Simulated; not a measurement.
CH6NPSi (`PN1C[SiH2]1`), relaxed with RKS PBE-D4/def2-SVP in the Gaussian-basis code of the program from a rough embedded geometry. The force threshold is 0.03 eV/Å; the program also tests the step.

Charge 0, multiplicity 1.

Start:

```xyz
10

P    -0.055   -1.818   -0.374
N     0.470   -0.243   -0.439
C     0.770    0.490    0.734
Si   -0.654    0.762   -1.164
H    -0.883   -1.793    0.735
H     1.084   -2.386    0.390
H     1.311    1.389    0.609
H    -0.094    0.608    1.448
H    -0.048    2.071   -1.523
H    -1.900    0.921   -0.415
```

```tsv
step	energy (eV)	largest force (eV/Å)	largest move (Å)
1	-19769.0136	3.242	0.000
2	-19769.6447	2.254	0.134
3	-19770.0375	1.136	0.199
4	-19770.3265	1.020	0.200
5	-19770.5279	1.401	0.195
6	-19770.7419	1.214	0.195
7	-19770.8522	0.638	0.083
8 (rejected)	-19770.7711	1.403	0.200
9	-19770.9108	0.275	0.098
10	-19770.9182	0.198	0.100
11	-19770.9245	0.033	0.065
12	-19770.9255	0.024	0.041
13	-19770.9258	0.025	0.047
```

End:

```xyz
10

P     0.017   -1.992   -0.353
N     0.238   -0.285   -0.419
C     0.448    0.710    0.654
Si   -0.582    1.193   -0.834
H    -0.678   -2.130    0.924
H     1.274   -2.352    0.274
H     1.491    1.058    0.796
H    -0.078    0.522    1.616
H    -0.061    1.985   -1.992
H    -2.069    1.291   -0.666
```

Hardware: 2 threads of an Arm Neoverse V1 on a shared host. Wall time 27 s, peak host memory 0.15 GiB.
